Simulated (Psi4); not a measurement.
As$_{4}$, triplet, at the geometry of the source list (a higher spin typed on purpose: for a closed-shell molecule this is an excited state); TPSS/STO-3G (Psi4).

This input is right and runs as meant.

The Psi4 input:
```
memory 2 GB

molecule {
0 3
As
As 1 2.386034
As 2 2.386072 1 60.001831
As 2 2.385949 1 60.004172 3 -70.528515
}

set {
  basis sto-3g
  reference uks
}

energy('tpss')
print_variables()
```

It converges to -8842.12724 Eh.

Edit:
```diff
 As 1 2.386034
-As 2 2.386072 1 60.001831
+As 2 2.386072 2 60.001831
 As 2 2.385949 1 60.004172 3 -70.528515
```

Q: Predict the outcome of the edited job.

A: Row 3 names one atom for both the bond and the angle. The program stops before any SCF cycle: `Fatal Error: Atom used multiple times on line`.

Edit:
```diff
   reference uks
+  scf_type dff
 }
```

Q: Predict the outcome of the edited job.

A: scf_type has a value that isn't offered. The program stops before any SCF cycle: `Fatal Error: DFF is not a valid choice`.

Edit:
```diff
 As 1 2.386034
-As 2 2.386072 1 60.001831
+As 2 60.001831 1 2.386072
 As 2 2.385949 1 60.004172 3 -70.528515
```

Q: What happens when this is run?

A: Distance and angle are swapped in row 3. The run ends without an error, but with the wrong result: -8842.07467 Eh against -8842.12724 Eh for the correct input (32.99 kcal/mol). Signs: nuclear repulsion 753.96 Eh in place of 1449.10 Eh; <S^2> 3.08 in place of 2.01.

Edit:
```diff
 set {
-  basis sto-3g
+  basis so-3g
   reference uks
```

Q: What happens when this is run?

A: The basis name is misspelt as so-3g. The program stops before any SCF cycle: `psi4.driver.qcdb.exceptions.BasisSetNotFound: BasisSet::construct: Unable to find a basis set for atom 1 for key BASIS among:`.
